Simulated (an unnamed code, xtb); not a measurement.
One start, two levels: [SeO2Cl]−, start shape: pyramidal, angles summing to 284°.

```xyz
4

Se     0.1286     0.5387     0.4919
O     -0.2176     0.9984    -1.0659
O     -1.2643    -0.3457     0.6801
Cl     1.3532    -1.1914    -0.1059
```
Charge -1, spin multiplicity 1.

With GFN2-xTB (xtb 6.7.1) the first stationary point (minimum) lies 11.1 kcal/mol below the start; the intended bonds are there, in a shape that is pyramidal, angles summing to 310°; point group Cs.

### Question
What does PBE-D3(BJ)/def2-TZVPD, restricted (unnamed code) give from the same start?

### Answer
The same connectivity: the first stationary point (minimum) lies 20.7 kcal/mol below the start; the intended bonds are there, in a shape that is pyramidal, angles summing to 318°; point group Cs.
Bond lengths (Å): Se1–O2 1.654, Se1–O3 1.654, Se1–Cl4 2.530; angles (°): O2–Se1–O3 110.7, O2–Se1–Cl4 103.4, O3–Se1–Cl4 103.4.  Bonds are judged by distance (1.2 times the sum of covalent radii, 1.32 for bridging hydrogen, 1.5 where pieces are held stiffly; atoms across a flat four-ring of two O, N, S or halogen bridges, and doubly bridged s-block atoms, are not joined).
